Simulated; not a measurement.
Results of a calculation; reference values are marked as such.
The californium ion Cf3+, configuration [Rn] 5f9. Code: a radial shooting solver on a logarithmic mesh with Libxc functionals. Model: scalar-relativistic Kohn-Sham, r2SCAN, spin-unpolarised, spherical densities, finite nucleus; meta-GGA in the generalised Kohn-Sham scheme; Fermi nuclear charge, rms radius 5.84 fm (estimated from 0.836 A^(1/3) + 0.57 fm).

Radial electron density D(r) = 4 pi r^2 rho(r):

```
   r/bohr * D(r) (the largest magnitude, 194, reaches the edge; | marks zero)
 0.001905 |                 *
 0.002561 |                       *
 0.003415 |                             *
 0.004592 |                                   *
 0.006124 |                                       *
 0.008234 |                                        *
  0.01098 |                                     *
  0.01465 |                                   *
  0.01969 |                                     *
  0.02627 |                                              *
  0.03531 |                                                      *
   0.0471 |                                                    *
  0.06332 |                                           *
  0.08446 |                                               *
   0.1136 |                                                     *
   0.1514 |                                        *
   0.2036 |                                  *
   0.2716 |                                       *
   0.3651 |                         *
    0.487 |              *
   0.6547 |            *
   0.8733 |        *
    1.174 |    *
    1.566 |  *
    2.105 |*
    2.808 *
    3.775 *
    5.035 *
```

D(r) has 4 maxima, at r = 0.00748, 0.0386, 0.109, 0.265 bohr, and minima at 0.0156, 0.0681, 0.189 bohr, inside which lie 1.82, 10.74, 30.17 electrons.

Time and hardware: the calculation behind this needed 0.2 s of wall time on one thread (processor not recorded).
